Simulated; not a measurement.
`C=C[CH2][GeH]([F])[F]` from Hartree–Fock to CCSD(T)

Cartesian coordinates in Å:
```
C 2.078 0.020 -0.293
C 0.937 -0.637 -0.126
C -0.373 -0.226 -0.703
Ge -1.530 0.498 0.679
F -3.095 0.798 0.003
F -1.802 -0.747 1.851
H 2.996 -0.320 0.170
H 2.136 0.915 -0.904
H 0.925 -1.529 0.495
H -0.914 -1.070 -1.139
H -0.257 0.542 -1.472
H -1.099 1.756 1.437
```

Charge 0, multiplicity 1. Correlated methods include outer-core shells of Ge, which these sets cover unevenly. Scalar relativity is left out up to krypton. Geometry: relaxed with PBE0-D4/def2-TZVP. It is one conformer, not always the lowest. Frozen core, restricted reference, the Gaussian-basis code of the program.

| basis | HF (Eh) | MP2 corr. | CCSD corr. | (T) | CCSD(T) total |
| --- | --- | --- | --- | --- | --- |
| def2-SVP | -2390.89097 | ? | ? | -0.02751 | ? |
| def2-TZVPP | ? | -1.24697 | ? | -0.04684 | ? |
| def2-QZVPP | -2391.60357 | -1.59046 | – | – | – |

Q: Fill in the withheld values. (An estimate is asked.)

A: The calculation gave: def2-SVP MP2 corr.: -1.00483; def2-SVP CCSD corr.: -1.04032; def2-SVP CCSD(T) total: -2391.95880; def2-TZVPP HF (Eh): -2391.54639; def2-TZVPP CCSD corr.: -1.27388; def2-TZVPP CCSD(T) total: -2392.86711.

Wall-clock times of runs on this molecule (12 atoms): PBE0-D4/def2-SVP single point, 1.7 s; CCSD(T)/def2-SVP single point, 2.4 s; CCSD(T)/def2-TZVPP single point, 7.5 s; PBE0-D4/def2-TZVP vibrational analysis, 2.4 min. They ran on one NVIDIA H100 GPU, with 3 threads (processor not recorded). Some GPUs were shared, so the times are rough. The program was a development build.
